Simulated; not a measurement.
Consider the formal exchange of groups at the Al–C bond: `[OH][AlH][CH2][GeH3]` + `FI` → `[OH][AlH][I]` + `F[CH2][GeH3]`.

Calculated with an electronic-structure code (gas phase, PBE0-D4/def2-TZVP geometries, no zero-point term in ΔE). CBS: MP2 limit from def2 TZ/QZ plus the TZ coupled-cluster correction, frozen cores. DFT in def2-TZVPP. B3LYP here is the variant with VWN-RPA as its local correlation; programs differ in this. HSE06 is defined as in plane-wave codes. Elements past krypton have def2 core potentials. For Ge, I outer-core shells are correlated without core-valence functions, which leaves a few kJ/mol of doubt a bond. Scalar relativity is left out up to krypton. Each species was taken in one conformer, which may not be the lowest.

```json
{"level": "LDA (SPW92)", "ΔE (kJ/mol)": "-195.7", "difference from CCSD(T)/CBS": "-4.0"}
{"level": "PBE-D4", "ΔE (kJ/mol)": "-184.6", "difference from CCSD(T)/CBS": "7.1"}
{"level": "revPBE-D4", "ΔE (kJ/mol)": "-180.7", "difference from CCSD(T)/CBS": "11.0"}
{"level": "BLYP-D4", "ΔE (kJ/mol)": "-174.2", "difference from CCSD(T)/CBS": "17.5"}
{"level": "r2SCAN-D4", "ΔE (kJ/mol)": "-198.3", "difference from CCSD(T)/CBS": "-6.6"}
{"level": "B97M-V", "ΔE (kJ/mol)": "-171.1", "difference from CCSD(T)/CBS": "20.6"}
{"level": "PBE0-D4", "ΔE (kJ/mol)": "-199.6", "difference from CCSD(T)/CBS": "-7.9"}
{"level": "r2SCANh-D4", "ΔE (kJ/mol)": "-203.1", "difference from CCSD(T)/CBS": "-11.4"}
{"level": "HSE06-D4", "ΔE (kJ/mol)": "-200.3", "difference from CCSD(T)/CBS": "-8.6"}
{"level": "BHLYP-D4", "ΔE (kJ/mol)": "-205.0", "difference from CCSD(T)/CBS": "-13.3"}
{"level": "CAM-B3LYP-D4", "ΔE (kJ/mol)": "-191.4", "difference from CCSD(T)/CBS": "0.3"}
{"level": "ωB97X-V", "ΔE (kJ/mol)": "-194.4", "difference from CCSD(T)/CBS": "-2.7"}
{"level": "ωB97M-V", "ΔE (kJ/mol)": "-192.1", "difference from CCSD(T)/CBS": "-0.4"}
{"level": "B2PLYP", "ΔE (kJ/mol)": "-196.5", "difference from CCSD(T)/CBS": "-4.8"}
{"level": "PBE-QIDH", "ΔE (kJ/mol)": "-211.3", "difference from CCSD(T)/CBS": "-19.6"}
{"level": "PBE", "ΔE (kJ/mol)": "-186.8", "difference from CCSD(T)/CBS": "4.9"}
{"level": "revPBE", "ΔE (kJ/mol)": "-186.2", "difference from CCSD(T)/CBS": "5.5"}
{"level": "BLYP", "ΔE (kJ/mol)": "-178.7", "difference from CCSD(T)/CBS": "13.0"}
{"level": "r2SCAN", "ΔE (kJ/mol)": "-199.2", "difference from CCSD(T)/CBS": "-7.5"}
{"level": "PBE0", "ΔE (kJ/mol)": "-201.6", "difference from CCSD(T)/CBS": "-9.9"}
{"level": "B3LYP", "ΔE (kJ/mol)": "-191.4", "difference from CCSD(T)/CBS": "0.3"}
{"level": "r2SCANh", "ΔE (kJ/mol)": "-203.9", "difference from CCSD(T)/CBS": "-12.2"}
{"level": "r2SCAN0", "ΔE (kJ/mol)": "-210.9", "difference from CCSD(T)/CBS": "-19.2"}
{"level": "HSE06", "ΔE (kJ/mol)": "-202.2", "difference from CCSD(T)/CBS": "-10.5"}
{"level": "BHLYP", "ΔE (kJ/mol)": "-207.1", "difference from CCSD(T)/CBS": "-15.4"}
{"level": "CAM-B3LYP", "ΔE (kJ/mol)": "-193.5", "difference from CCSD(T)/CBS": "-1.8"}
{"level": "LC-ωPBE", "ΔE (kJ/mol)": "-194.6", "difference from CCSD(T)/CBS": "-2.9"}
{"level": "HF/def2-SVP", "ΔE (kJ/mol)": "-252.0", "difference from CCSD(T)/CBS": "-60.3"}
{"level": "MP2/def2-SVP", "ΔE (kJ/mol)": "-223.5", "difference from CCSD(T)/CBS": "-31.8"}
{"level": "CCSD/def2-SVP", "ΔE (kJ/mol)": "-223.0", "difference from CCSD(T)/CBS": "-31.3"}
{"level": "CCSD(T)/def2-SVP", "ΔE (kJ/mol)": "-219.0", "difference from CCSD(T)/CBS": "-27.3"}
{"level": "HF/def2-TZVPP", "ΔE (kJ/mol)": "-230.2", "difference from CCSD(T)/CBS": "-38.5"}
{"level": "SCS-MP2/def2-TZVPP", "ΔE (kJ/mol)": "-202.7", "difference from CCSD(T)/CBS": "-11.0"}
{"level": "CCSD/def2-TZVPP", "ΔE (kJ/mol)": "-204.0", "difference from CCSD(T)/CBS": "-12.3"}
{"level": "CCSD(T)/def2-TZVPP", "ΔE (kJ/mol)": "-199.6", "difference from CCSD(T)/CBS": "-7.9"}
{"level": "HF/def2-QZVPP", "ΔE (kJ/mol)": "-221.8", "difference from CCSD(T)/CBS": "-30.1"}
{"level": "MP2/def2-QZVPP", "ΔE (kJ/mol)": "-202.1", "difference from CCSD(T)/CBS": "-10.4"}
{"level": "SCS-MP2/def2-QZVPP", "ΔE (kJ/mol)": "-196.1", "difference from CCSD(T)/CBS": "-4.4"}
{"level": "HF/CBS(def2)", "ΔE (kJ/mol)": "-220.7", "difference from CCSD(T)/CBS": "-29.0"}
{"level": "CCSD/CBS(def2)", "ΔE (kJ/mol)": "-196.1", "difference from CCSD(T)/CBS": "-4.4"}
{"level": "CCSD(T)/CBS", "ΔE (kJ/mol)": "-191.7", "difference from CCSD(T)/CBS": "0"}
```

Largest T1 diagnostic among the species: 0.012.

Leaving LDA and LC-ωPBE aside and taking each functional with its dispersion term where it has one, the values spread over 40.3 kJ/mol, from PBE-QIDH to B97M-V. LDA lies −8.9 kJ/mol from PBE without D4. At CCSD(T), def2-SVP lies −27.3 kJ/mol from the extrapolated value and def2-TZVPP −7.9 kJ/mol.

CCSD(T)/CBS has its own doubt, a few kJ/mol and more with outer-core shells, so smaller differences from it don't rank the levels.

Wall-clock times of runs on species here (2 to 11 atoms): BLYP-D4/def2-TZVPP single point (4 runs), 0.6 to 2 s each on 2 to 4 threads; PBE0-D4/def2-TZVPP single point (4 runs), 0.76 to 3.2 s each on 2 to 4 threads; CCSD(T)/def2-SVP single point (4 runs), 0.96 to 6.5 s each on 2 to 4 threads; wB97X-V/def2-TZVPP single point (4 runs), 2.2 to 8.5 s each on 2 to 4 threads; CCSD(T)/def2-QZVPP single point, 8.6 s on 2 threads; PBE0-D4/def2-TZVP vibrational analysis (4 runs), 11 s to 2.1 min each on 2 to 4 threads. They ran on various AMD EPYC, Arm Neoverse and Intel Xeon processors. The hosts were shared, and the program was a development build.
